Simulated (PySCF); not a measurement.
**Dipole moment and polarisability across levels of theory**

Compound: C4H8BF.
SMILES with atom numbers: `[CH3:1][B:2]([CH3:3])/[CH:4]=[CH:5]\[F:6]` (hydrogens: H7, H8, H9 on C1; H10, H11, H12 on C3; H13 on C4; H14 on C5)

PySCF, dipoles from the SCF density, polarisabilities from static response with core orbitals frozen. Isolated species at its PBE0-D3(BJ)/def2-SVP geometry, gas phase.

The anisotropy is √(½[(α1 − α2)² + (α2 − α3)² + (α3 − α1)²]).

```tsv
level	μ (D)	α (Å³)	anisotropy (Å³)
LDA/def2-SVPD	1.200	10.36	4.77
PBE/def2-SVPD	1.178	10.21	4.74
B3LYP/def2-SVPD	1.261	9.87	4.42
PBE0/def2-SVPD	1.247	9.77	4.38
BHandHLYP/def2-SVPD	1.338	9.48	4.13
CAM-B3LYP/def2-SVPD	1.285	9.70	4.26
wB97X-D/def2-SVPD	1.242	9.70	4.18
LC-wPBE/def2-SVPD	1.259	9.46	4.13
HF/def2-SVPD	1.405	9.13	3.86
PBE0/6-31G*	1.268	8.06	4.77
PBE0/6-31+G*	1.334	9.21	4.41
PBE0/def2-SVP	1.268	8.36	4.55
PBE0/aug-cc-pVDZ	1.212	9.99	4.41
PBE0/def2-TZVP	1.240	9.45	4.41
PBE0/def2-TZVPD	1.203	9.97	4.41
```

The dipole runs from 1.18 D (PBE/def2-SVPD) to 1.41 D (HF/def2-SVPD). No reference polarisability is at hand; against PBE0 in the largest diffuse basis at hand (def2-TZVPD) the other PBE0 rows deviate by 6-31G* -19%, 6-31+G* -8%, def2-SVP -16%, def2-SVPD -2%, aug-cc-pVDZ 0%, def2-TZVP -5%. In one basis (def2-SVPD) the functionals order the polarisability from HF (lowest) to LDA (highest), a spread of 13%. With PBE0 the polarisability is 8.62 Å³ without diffuse functions (mean of 6-31G*, def2-SVP and def2-TZVP) and 9.74 Å³ with them (mean of 6-31+G*, def2-SVPD, aug-cc-pVDZ and def2-TZVPD).

Time and hardware: 15 timed runs behind this (inputs of 14 atoms) needed 12 s to 5.4 min of wall time each (median 2.5 min), on one thread of Arm Neoverse N1 or Intel Xeon Platinum 8488C. Of these: TDDFT PBE0/def2-SVP, 12 s; TDDFT HF/def2-SVPD, 22 s; TDDFT PBE0/def2-TZVPD, 43 s; TDDFT LDA/def2-SVPD, 3.2 min; TDDFT CAM-B3LYP/def2-SVPD, 4.8 min; TDDFT PBE0/def2-SVPD, 5.4 min. This isn't a like-for-like benchmark. The hosts were shared with other jobs.
